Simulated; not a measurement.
Start from `CC[BH][AlH][CH3]` and change one atom or group to get `CCBS[SiH3]`.

PBE0-D4/def2-TZVP geometries, multiplicity 1. Each molecule was computed in one conformer, which needn't be the lowest.

| property | `CC[BH][AlH][CH3]` |
| --- | --- |
| HOMO energy (PBE0/def2-TZVPP) / eV | -6.73 |
| HOMO energy (ωB97M-V/def2-TZVPP) / eV | -8.86 |
| HOMO–LUMO gap (PBE/def2-TZVPP) / eV | 3.00 |
| size of the dipole moment (PBE/def2-TZVPP) / D | 1.26 |
| size of the dipole moment (ωB97M-V/def2-TZVPP) / D | 1.14 |
| HOMO–LUMO gap (ωB97M-V/def2-TZVPP) / eV | 9.12 |

(1) What does the change do to each property? (Best estimate.)

Answers

(1) The calculation gave: 
| property | `CCBS[SiH3]` | shift |
| --- | --- | --- |
| HOMO energy (PBE0/def2-TZVPP) / eV | -7.94 | -1.21 |
| HOMO energy (ωB97M-V/def2-TZVPP) / eV | -10.08 | -1.22 |
| HOMO–LUMO gap (PBE/def2-TZVPP) / eV | 4.75 | 1.75 |
| size of the dipole moment (PBE/def2-TZVPP) / D | 0.51 | -0.75 |
| size of the dipole moment (ωB97M-V/def2-TZVPP) / D | 0.57 | -0.57 |
| HOMO–LUMO gap (ωB97M-V/def2-TZVPP) / eV | 10.88 | 1.76 |

With PBE0 the HOMO falls by 1.21 eV and the LUMO rises by 0.50 eV, so the gap widens by about 1.71 eV. PBE moves the HOMO by -1.24 eV and ωB97M-V by -1.22 eV. Dipoles are sizes alone; their direction can turn.

Positive LUMOs are unbound, so they and the gaps depend on the basis.

Wall-clock times of runs on species here (14 to 15 atoms): PBE0-D4/def2-TZVPP single point (2 runs), 4.1 to 4.4 s each; B97M-V/def2-TZVPP single point, 5.5 s; PBE0-D4/def2-TZVP relaxation (2 runs), 47 to 93 s each; PBE0-D4/def2-TZVP vibrational analysis, 2.7 min. They ran on 4 threads of Arm Neoverse V1 (where recorded). Some hosts were shared, so the times are rough. The program was a development build.
